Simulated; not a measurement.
Consider the substitution at a C–O bond: `[CH3][Ti-]1([Cl])([Cl])[O]C=CC=[O+]1` + `[OH][Mg][F]` → `[F][Mg-]1[O]C=CC=[O+]1` + `[CH3][Ti]([OH])([Cl])[Cl]`.

Computed with an electronic-structure code on PBE0-D4/def2-TZVP structures; ΔE is electronic, products minus reactants. CBS: MP2 limit from def2 TZ/QZ plus the TZ coupled-cluster correction, frozen cores. Functionals use def2-TZVPP. For Mg, Ti outer-core shells are correlated without core-valence functions, which leaves a few kJ/mol of doubt a bond. Scalar relativity is left out up to krypton. Each species was taken in one conformer, which may not be the lowest.

`[CH3][Ti-]1([Cl])([Cl])[O]C=CC=[O+]1`:

Z-matrix (Å, degrees):
```
Ti
C 1 3.000
Cl 1 2.226 2 106.9
O 1 1.956 2 17.2 3 14.5
Cl 1 2.198 2 120.7 3 117.4
C 1 3.045 2 46.7 3 -166.5
C 1 2.062 2 117.1 3 -101.4
O 1 2.039 2 64.1 3 -166.3
C 2 1.379 1 98.0 3 165.7
H 2 1.094 1 142.4 3 -15.0
H 6 1.096 1 145.3 2 -177.4
H 7 1.090 1 109.0 2 148.4
H 7 1.090 1 109.9 2 -89.0
H 7 1.096 1 106.3 2 30.2
H 9 1.080 2 120.2 1 179.6
```

`[OH][Mg][F]`:

```xyz
4

O    -0.546    0.661    0.667
Mg    0.284   -0.391   -0.463
F     1.077   -1.431   -1.628
H    -0.815    1.161    1.424
```

`[F][Mg-]1[O]C=CC=[O+]1`:

Z-matrix (Å, degrees):
```
Mg
O 1 1.935
O 1 1.935 2 93.8
F 1 1.757 2 133.1 3 -180.0
C 2 1.263 1 124.6 3 0.0
C 3 1.263 1 124.6 2 -0.0
C 5 1.394 2 126.7 1 0.0
H 5 1.098 2 116.1 1 180.0
H 6 1.098 3 116.1 1 180.0
H 7 1.082 5 118.2 2 180.0
```

`[CH3][Ti]([OH])([Cl])[Cl]`:

Cartesian coordinates in Å:
```
C -1.230 -0.526 -0.017
Ti 0.657 0.174 -0.315
O 1.129 0.873 1.222
Cl 1.867 -1.571 -0.871
Cl 0.502 1.663 -1.922
H -1.873 0.311 0.271
H -1.593 -0.979 -0.944
H -1.205 -1.270 0.783
H 1.746 1.326 1.793
```

```json
{"species": "`[CH3][Ti-]1([Cl])([Cl])[O]C=CC=[O+]1`", "PBE0 energy (Eh)": "-2075.83820"}
{"species": "`[OH][Mg][F]`", "PBE0 energy (Eh)": "-375.65202"}
{"species": "`[F][Mg-]1[O]C=CC=[O+]1`", "PBE0 energy (Eh)": "-566.29176"}
{"species": "`[CH3][Ti]([OH])([Cl])[Cl]`", "PBE0 energy (Eh)": "-1885.24572"}
```

Q: Work out ΔE.

A: ΔE = (-566.29176) + (-1885.24572) − (-2075.83820) − (-375.65202) = -0.04726 Eh = -29.7 kcal/mol. CCSD(T)/CBS gives -25.5 kcal/mol.

Largest T1 diagnostic among the species: 0.023, so the coupled-cluster value is less sure than usual.

In def2-TZVPP, CCSD(T) changes the Hartree–Fock value by +6.3 kcal/mol (the triples alone add +1.2 kcal/mol) and MP2 changes it by +6.2 kcal/mol. The D4 term adds +2.6 kcal/mol with B3LYP and +1.6 kcal/mol with PBE0; it sums over pairs of atoms, weighted by their polarisabilities, and B3LYP, whose exchange is more repulsive, gets the larger term.

B3LYP here is the variant with VWN-RPA as its local correlation; programs differ in this.

Wall-clock times of runs on species here (4 to 15 atoms): PBE0-D4/def2-TZVPP single point (4 runs), 0.6 to 8 s each on 2 to 5 threads, plus one NVIDIA H100 GPU for one of the runs; PBE0-D4/def2-TZVP relaxation (4 runs), 7 to 58 s each on 2 to 5 threads, plus one NVIDIA H100 GPU for one of the runs; CCSD(T)/def2-TZVPP single point (4 runs), 2.8 s to 7.3 min each on 2 to 5 threads, plus one NVIDIA H100 GPU for one of the runs; PBE0-D4/def2-TZVP vibrational analysis (4 runs), 8 s to 4.3 min each on 2 to 5 threads, plus one NVIDIA H100 GPU for one of the runs. They ran on various AMD EPYC, Arm Neoverse and Intel Xeon processors (where recorded). Some hosts and some GPUs were shared, and the program was a development build.
